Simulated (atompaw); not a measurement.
**Ca (Z = 20) PAW (atompaw): all-electron and pseudo phase curves**

Ca (Z = 20), PAW, made with atompaw 4.2.0.5 (LDA (PW92), scalar-relativistic). Core [Ar], reference 3d0 4s2 4p0. Waves: 4s (bound): rc 3.00 bohr; 4s channel at 0.8 Ry: rc 3.00 bohr; 4p (bound, empty): rc 3.00 bohr; 4p channel at 1.1 Ry: rc 3.00 bohr; 3d (bound, empty): rc 3.00 bohr; 3d channel at 0.3 Ry: rc 3.00 bohr. Local part: troulliermartins scheme with l = 3 at 0 Ry, radius 2.75 bohr. Core correction: smooth core density matched at 1.85 bohr. Augmentation charge: sinc compensation charge, radius 2.35 bohr; PAW radius 3.00 bohr; waves and projectors: custom polynom vanderbiltortho.

The phase is arctan(r·u′/u) with u = r·R(r), unwrapped; energies in Ry, scanned from -2 to 5 Ry. A pole is an energy at which the radial function vanishes at the test radius. The pseudo phase is shifted by a multiple of π to meet the all-electron one at the reference energy, and phase errors are pseudo minus all-electron; the curves can meet again beyond the range given. Levels narrower than the energy grid can be missing from the lists of poles.

| channel | radius (bohr) | reference energy (Ry) | poles, all-electron | poles, pseudo | unbroken range about the reference energy with phases within 0.05 rad | phase error 1 Ry above the reference energy (rad) |
| --- | --- | --- | --- | --- | --- | --- |
| s | 3.02 | -0.28 | 1.69 | 1.69 | below 3.9 | +0.000 |
| p | 3.02 | -0.11 | 2.43 | -1.57, 2.45 | -1.4 to 4.2 | +0.000 |
| d | 3.02 | -0.16 | 0.14, 3.57 | 0.14, 4.19 | below 1.4 | +0.002 |

Note: ghost states, extra bound levels that the all-electron valence spectrum of the same l lacks: s at -57.6 eV, p at -22.0 eV. A true bound ghost makes a file unfit for plane-wave use.

Phases in the p channel:

```json
{"E (Ry)": "-2.00", "all-electron": "1.554", "pseudo": "4.421"}
{"E (Ry)": "-1.52", "all-electron": "1.331", "pseudo": "1.432"}
{"E (Ry)": "-1.04", "all-electron": "1.255", "pseudo": "1.262"}
{"E (Ry)": "-0.56", "all-electron": "1.141", "pseudo": "1.142"}
{"E (Ry)": "-0.08", "all-electron": "0.878", "pseudo": "0.878"}
{"E (Ry)": "0.40", "all-electron": "-0.018", "pseudo": "-0.017"}
{"E (Ry)": "0.88", "all-electron": "-1.048", "pseudo": "-1.048"}
{"E (Ry)": "1.36", "all-electron": "-1.357", "pseudo": "-1.357"}
{"E (Ry)": "1.84", "all-electron": "-1.484", "pseudo": "-1.483"}
{"E (Ry)": "2.32", "all-electron": "-1.557", "pseudo": "-1.555"}
{"E (Ry)": "2.80", "all-electron": "-1.612", "pseudo": "-1.607"}
{"E (Ry)": "3.28", "all-electron": "-1.664", "pseudo": "-1.654"}
{"E (Ry)": "3.76", "all-electron": "-1.724", "pseudo": "-1.703"}
{"E (Ry)": "4.24", "all-electron": "-1.814", "pseudo": "-1.766"}
{"E (Ry)": "4.72", "all-electron": "-2.003", "pseudo": "-1.866"}
```

Run time: the atompaw run behind this took 10 s (wall time) on one thread (processor not recorded).
